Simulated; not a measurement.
Someone meant to run the program with PBE/3-21G on H$_{4}$Ge, singlet, geometry from GFN2-xTB.

The program was given this input:
Input:
```yaml
crystal:
  periodic: [false, false, false]
  atoms:
    - {symbol: Ge, position_ang: [0.00000000, -0.00000000, 0.00000000]}
    - {symbol: H, position_ang: [-0.59006963, -0.86482524, -1.04966053]}
    - {symbol: H, position_ang: [0.55512279, -0.84636567, 1.08323401]}
    - {symbol: H, position_ang: [-1.04872747, 0.88859607, 0.55539157]}
    - {symbol: H, position_ang: [1.08367430, 0.82259483, -0.58896505]}
basis:
  gaussian:
    orbitals: 3-21G.json
hamiltonian:
  xc: pbe
magnetization: {spin_polarized: true, initial_magnetization: 1}
```
The basis file holds 3-21G in the JSON format of the Basis Set Exchange.

The log (banner, timings and long lists left out):

```
Error: a molecule whose nuclei and cores have a total charge of 36 cannot have a net charge of 0 together with 1 unpaired electrons
```

Q: Diagnose this run.

A: initial_magnetization was given the multiplicity, not the unpaired electrons. The program stops before any SCF cycle: `Error: a molecule whose nuclei and cores have a total charge of 36 cannot have a net charge of 0 together with 1 unpaired electrons`. Mend: 0.
```diff
   xc: pbe
-magnetization: {spin_polarized: true, initial_magnetization: 1}
```
The mended run converges to -2068.97946 Eh.
